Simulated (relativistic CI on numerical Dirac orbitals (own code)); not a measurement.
## Slater and spin-orbit integrals, Ts LXVIII

Computed by Dirac-Coulomb-Breit CI, separate exchange-only KLI orbitals for each configuration, model QED (radiative potential, 1s self-energy scaled to tabulated hydrogen-like ionisation energies up to Z = 110 and extrapolated), unscaled Slater integrals (own radial code, finite nucleus).

Slater integrals F^k, G^k are unscaled and averaged over j, outside the closed core [Ar] 3d10; ζ comes from projecting the Hamiltonian with its Breit term on Σ l·s of the shell.

- 4s²4p⁶4d¹⁰4f⁴: F^2(4f,4f) = 507180, F^4(4f,4f) = 333790, F^6(4f,4f) = 245180, ζ(4f) = 129320 cm⁻¹; <r>(4f) = 0.2114, <r^2>(4f) = 0.05052 (bohr units).
- 4s²4p⁶4d¹⁰4f³5s: F^2(4f,4f) = 509370, F^4(4f,4f) = 335310, F^6(4f,4f) = 246330, ζ(4f) = 130670, G^3(4f,5s) = 73145 cm⁻¹; <r>(4f) = 0.2106, <r^2>(4f) = 0.05014, <r>(5s) = 0.3588, <r^2>(5s) = 0.1444 (bohr units).
- 4s²4p⁵4d¹⁰4f⁵: ζ(4p) = 5.9494e+06, F^2(4f,4f) = 506680, F^4(4f,4f) = 333440, F^6(4f,4f) = 244920, F^2(4p,4f) = 449020, G^2(4p,4f) = 349290, G^4(4p,4f) = 257600, ζ(4f) = 128450 cm⁻¹; <r>(4p) = 0.2236, <r^2>(4p) = 0.05732, <r>(4f) = 0.2116, <r^2>(4f) = 0.05061 (bohr units).

Averages of the first 10 configurations, taken without configuration mixing, which lowers the lowest level and can move excited configurations by several eV; other configurations of the list can lie among them:

| Configuration | Parity | States | Average energy above the lowest level (eV) |
| --- | --- | --- | --- |
| 4s²4p⁶4d¹⁰4f⁴ | even | 1001 | 141.3 |
| 4s²4p⁶4d¹⁰4f³5s | odd | 728 | 899.8 |
| 4s²4p⁵4d¹⁰4f⁵ | even | 12012 | 1571.5 |
| 4s²4p⁶4d¹⁰4f²5s² | even | 91 | 1678.8 |
| 4s²4p⁶4d¹⁰4f²5s5p | odd | 1092 | 2101.7 |
| 4s4p⁶4d¹⁰4f⁵ | odd | 4004 | 2566.9 |
| 4s²4p⁶4d⁹4f³5s² | odd | 3640 | 2225.4 |
| 4s²4p⁶4d¹⁰4f³5d | odd | 3640 | 1709.7 |
| 4s²4p⁶4d¹⁰4f²5p² | even | 1365 | 2535.7 |
| 4s²4p⁶4d¹⁰4f³6s | odd | 728 | 2300.7 |

Timing: the calculation behind this took 1.8 s of wall time on one thread (processor not recorded).
